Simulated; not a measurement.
Reaction (formal exchange of groups at a C–F bond): `C[SiH2]CF` + `[SiH3]Cl` → `C[SiH2]C[SiH2]Cl` + H–F

Program: an electronic-structure code. Geometries: PBE0-D4/def2-TZVP. ΔE: electronic, gas phase. CCSD(T)/CBS adds triple-zeta CCSD(T) − MP2 to the extrapolated MP2 energy (def2 sets, frozen cores). This one scheme is used for every species. Functionals use def2-TZVPP. B3LYP here is the variant with VWN-RPA as its local correlation; programs differ in this. Each species was taken in one conformer, which may not be the lowest.

```tsv
level	ΔE (kJ/mol)
PBE	-112.1
B3LYP	-101.7
SCS-MP2/def2-QZVPP	-130.7
MP2/CBS(def2)	-148.0
```

Question: What does CCSD(T)/CBS give? (Estimate.)

Answer: Computed: -133.2 kJ/mol. The listed levels differ from it by 21.1, 31.5, 2.5, -14.8 kJ/mol.

Largest T1 diagnostic among the species: 0.011.

From PBE to PBE0 (25 % exact exchange), in def2-TZVPP and without D4, ΔE moves by −7.4 kJ/mol. In def2-TZVPP, CCSD(T) changes the Hartree–Fock value by −30.3 kJ/mol (the triples alone add −3.4 kJ/mol) and MP2 changes it by −45.1 kJ/mol. The D4 term adds −12.7 kJ/mol with B3LYP and −7.2 kJ/mol with PBE0; it sums over pairs of atoms, weighted by their polarisabilities, and B3LYP, whose exchange is more repulsive, gets the larger term.

CCSD(T)/CBS has its own doubt, a few kJ/mol and more with outer-core shells, so smaller differences from it don't rank the levels.

Wall-clock times of runs on species here (2 to 14 atoms): PBE0-D4/def2-TZVPP single point (4 runs), 0.15 to 3.8 s each on 2 threads, plus one NVIDIA H100 GPU for one of the runs; MP2/def2-QZVPP single point (2 runs), 4.3 to 37 s each on 2 threads, plus one NVIDIA H100 GPU for one of the runs. They ran on AMD EPYC 7R13 or Arm Neoverse V1 (where recorded). Some hosts and some GPUs were shared with other jobs. The program was a development build.
